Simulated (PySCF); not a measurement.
C₃H₁₀AlCl₂N, singlet, geometry from GFN2-xTB (such geometries of metal compounds can be far from the true shape), atoms displaced at random by about 0.03 Å a coordinate; B3LYP/STO-3G, gradient in PySCF.

Here is a job for PySCF.
```python
from pyscf import gto, scf, dft

mol = gto.M(
    atom='''
Al    0.508777    0.324067   -0.212323
Cl    0.380689    1.777577    1.258561
Cl    1.852589   -1.165450    0.111722
C     0.235076    0.894638   -2.056613
H     1.045680    1.413857   -2.493874
H    -0.689924    1.468130   -2.302854
H     0.154622    0.053165   -2.806951
C    -1.455533   -1.948621   -0.591401
N    -1.280134   -0.784280    0.165490
C    -2.533287    0.086690    0.232493
H    -2.298397   -2.557559   -0.246219
H    -1.633977   -1.602199   -1.620692
H    -0.542697   -2.492036   -0.566081
H    -1.088935   -1.052171    1.251543
H    -3.323952   -0.449442    0.615362
H    -2.678186    0.480806   -0.747232
H    -2.290246    1.022301    0.862346
''',
    basis='sto-3g',
    charge=0,
    spin=0,
    verbose=4,
)

mf = dft.RKS(mol)
mf.xc = 'b3lyp'
mf.kernel()
g = mf.nuc_grad_method()
g.grid_response = True
grad = g.kernel()
```

Q: What does PySCF print? Leave out banner, timings and long lists.

A: 
```
PySCF version 2.14.0

[INPUT] verbose = 4
[INPUT] num. atoms = 17
[INPUT] num. electrons = 82
[INPUT] charge = 0
[INPUT] spin (= nelec alpha-beta = 2S) = 0
[INPUT] symmetry False subgroup None
[INPUT] Mole.unit = angstrom
[INPUT] Symbol           X                Y                Z      unit          X                Y                Z       unit  Magmom
[...]
nuclear repulsion = 549.630935145577
number of shells = 37
number of NR pGTOs = 171
number of NR cGTOs = 57
basis = sto-3g
ecp = {}

******** <class 'pyscf.dft.rks.RKS'> ********
method = RKS
initial guess = minao
damping factor = 0
level_shift factor = 0
DIIS = <class 'pyscf.scf.diis.CDIIS'>
diis_start_cycle = 1
diis_space = 8
diis_damp = 0
SCF conv_tol = 1e-09
SCF conv_tol_grad = None
SCF max_cycles = 50
direct_scf = True
direct_scf_tol = 1e-13
XC library pyscf.dft.libxc version 7.1.2
    S. Lehtola, C. Steigemann, M. J. T. Oliveira, and M. A. L. Marques,  SoftwareX 7, 1–5 (2018)
XC functionals = b3lyp
    P. J. Stephens, F. J. Devlin, C. F. Chabalowski, and M. J. Frisch,  J. Phys. Chem. 98, 11623 (1994)
radial grids:
    Treutler-Ahlrichs [JCP 102, 346 (1995); DOI:10.1063/1.469408] (M4) radial grids

becke partition: Becke, JCP 88, 2547 (1988); DOI:10.1063/1.454033
pruning grids: <function nwchem_prune>
grids dens level: 3
symmetrized grids: False
atomic radii adjust function: <function treutler_atomic_radii_adjust>
small_rho_cutoff = 0
Set gradient conv threshold to 3.16228e-05
Initial guess from minao.
tot grids = 211280
init E= -1322.6959076072
[...]
cycle= 1 E= -1322.96381601039  delta_E= -0.268  |g|= 0.437  |ddm|=  4.7
[...]
cycle= 2 E= -1322.9997429624  delta_E= -0.0359  |g|= 0.349  |ddm|= 1.36
[...]
cycle= 3 E= -1323.03998087876  delta_E= -0.0402  |g|= 0.0365  |ddm|= 0.566
[...]
cycle= 4 E= -1323.04040643458  delta_E= -0.000426  |g|= 0.0103  |ddm|= 0.0726
[...]
cycle= 5 E= -1323.04044200197  delta_E= -3.56e-05  |g|= 0.00195  |ddm|= 0.0174
[...]
cycle= 6 E= -1323.04044297817  delta_E= -9.76e-07  |g|= 0.000814  |ddm|= 0.00349
[...]
cycle= 7 E= -1323.04044317961  delta_E= -2.01e-07  |g|= 3.14e-05  |ddm|= 0.00109
[...]
cycle= 8 E= -1323.04044317992  delta_E= -3.15e-10  |g|= 1.36e-05  |ddm|= 6.51e-05
[...]
Extra cycle  E= -1323.04044317992  delta_E= -1.82e-12  |g|= 1.12e-05  |ddm|= 3.44e-05
converged SCF energy = -1323.04044317992

******** <class 'pyscf.grad.rks.Gradients'> for <class 'pyscf.dft.rks.RKS'> ********
unit = Eh/Bohr
grid_response = True
--------------- RKS gradients ---------------
         x                y                z
0 Al     0.0489661073    -0.0075702977     0.0392257091
1 Cl     0.0023575934    -0.0088125294    -0.0119974289
2 Cl    -0.0221488941     0.0249759846    -0.0068615283
3 C     0.0342683060     0.0370553327     0.0165228371
4 H    -0.0285744281    -0.0287830566     0.0035314717
5 H    -0.0115007898    -0.0011719671    -0.0141898416
6 H     0.0001060076    -0.0021780866    -0.0237303151
7 C     0.0325563633     0.0469674961     0.0556894420
8 N    -0.0488753934    -0.0940272729    -0.1248327395
9 C    -0.0770368051    -0.0651147778    -0.0119772803
10 H     0.0049776007     0.0076933507     0.0002218515
11 H     0.0031488522     0.0086842807     0.0063106939
12 H    -0.0284068889     0.0248265810     0.0008518454
13 H     0.0103075518    -0.0054602721     0.0519149112
14 H     0.0574901716     0.0333818641    -0.0224542542
15 H     0.0154648315    -0.0032586259     0.0316037387
16 H     0.0068998140     0.0327919964     0.0101708874
----------------------------------------------
```
